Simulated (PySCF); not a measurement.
**Steps of a relaxation of [Th(OH)2]2+**

[Th(OH)2]2+ (singlet). PySCF 2.14.0, RKS PBE0, Th Stuttgart RSC 1997 with ECP60, O def2-SVP, H def2-SVP; non-relativistic Hamiltonian with scalar-relativistic core potentials where named; density fitting; no spin-orbit coupling. Origin of the start: template. Columns: position (Å) and force (eV/Å). Energies are counted from the last step; some of the 17 steps are shown. Forces carry noise of the integration grid, about 0.01 to 0.03 eV/Å.

Run from Python with OMP_NUM_THREADS=2. Where DIIS fails, smearing, a level shift and second-order steps follow.
It took 98 s on 2 threads of Arm Neoverse V1, with other jobs on the host, from the converged density of the start.

```xyz
5
step 0  E = 1.284 eV
Th    0.0000    0.0000   -0.1138     0.00    0.00    3.77
O     1.9808    0.0000    0.7727    -4.64   -0.04   -2.26
H     2.9404   -0.0906    0.8317     0.57    0.01    0.38
O    -1.9808    0.0000    0.7727     4.64    0.04   -2.26
H    -2.9404    0.0906    0.8317    -0.57   -0.01    0.38
```

```xyz
5
step 5  E = 0.157 eV
Th    0.0000    0.0000   -0.1837     0.00    0.00    0.19
O     1.8058   -0.0408    0.6622    -0.09    0.01   -0.20
H     2.7400   -0.0577    0.9773    -0.35    0.00    0.11
O    -1.8058    0.0408    0.6622     0.09   -0.01   -0.20
H    -2.7400    0.0577    0.9773     0.35    0.00    0.11
```

```xyz
5
step 11  E = 0.004 eV
Th    0.0000    0.0000   -0.5728     0.00    0.00    0.10
O     1.6041   -0.0358    0.5832    -0.16    0.01    0.01
H     2.3216   -0.0490    1.2508     0.01    0.00   -0.06
O    -1.6041    0.0358    0.5832     0.16   -0.01    0.01
H    -2.3216    0.0490    1.2508    -0.01    0.00   -0.06
```

Task: Where does the relaxation end?

Result: It converges at step 16 in C2v:
```xyz
5
step 16  E = 0
Th    0.0000    0.0000   -0.5748
O     1.5868   -0.0340    0.5963
H     2.3258   -0.0500    1.2387
O    -1.5868    0.0340    0.5963
H    -2.3258    0.0500    1.2387
```

Task: How did the contacts change?

Result: 
| contact | start (Å) | end (Å) |
| --- | --- | --- |
| Th1–O2 (OH) | 2.170 | 1.972 |
| Th1–O4 (OH) | 2.170 | 1.972 |


No other spin state of this charge was computed.
